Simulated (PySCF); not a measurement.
Estimate the missing entries of this data sheet.

Compound: C₅H₅F₃O.
SMILES: `C=COC(=C)C(F)(F)F`

Conformer (atom-mapped SMILES and torsion angles): `[CH2:1]=[CH:2][O:3][C:4](=[CH2:5])[C:6]([F:7])([F:8])[F:9]`: C1–C2–O3–C4 -151°, C2–O3–C4–C5 20°, O3–C4–C6–F7 62°.

```tsv
property	level	value
point group	PBE0-D3(BJ)/def2-SVP	?
rotational constants A, B, C	PBE0-D3(BJ)/def2-SVP	?
dipole moment	B3LYP/def2-SVPD	2.84 D
HOMO energy	B3LYP/def2-SVPD	?
LUMO energy	B3LYP/def2-SVPD	-0.98 eV
lowest singlet excitation	TDDFT B3LYP/def2-SVPD	5.62 eV (221 nm, f = 0.222)
static isotropic polarisability	B3LYP/def2-SVPD	71.0 au
electronic spatial extent ⟨r²⟩ about the centre of nuclear charge	B3LYP/def2-SVPD	?
```

Electronic properties: PySCF, gas phase, density fitting. Geometry: PBE0-D3(BJ)/def2-SVP, one conformer, isolated molecule.

**Question.** What are the rotational constants A, B, C?

**Answer.** 3.213, 1.018, 0.905 GHz.

**Question.** The point group?

**Answer.** C1.

**Question.** The electronic spatial extent ⟨r²⟩ about the centre of nuclear charge?

**Answer.** 1267 bohr².

**Question.** The HOMO energy?

**Answer.** -7.07 eV.

The polarisability is 10.53 Å³ as a volume (1 au = 0.148185 Å³), or 1.01 au for each of the 70 electrons. The principal polarisabilities are 52.8, 68.3 and 91.9 au; their mean is the isotropic value. In atomic units the dipole is 1.12 e·bohr (1 au = 2.5417 D). With B = h/(8π²I), that is 505.379 GHz u Å² over I, the principal moments of inertia are 157.3, 496.4 and 558.2 u Å² (most abundant isotopes); the inertial defect Ic − Ia − Ib is -95.5 u Å² (zero for a rigid planar frame, negative otherwise).

Wall-clock times with 14 atoms in the input: TDDFT B3LYP/def2-SVPD, 82 s; PBE0-D3(BJ)/def2-SVP geometry optimisation, 2.7 min. They ran on one thread of Intel Xeon at 2.7 GHz. This isn't a like-for-like benchmark. The hosts were shared with other jobs, which can slow a run.
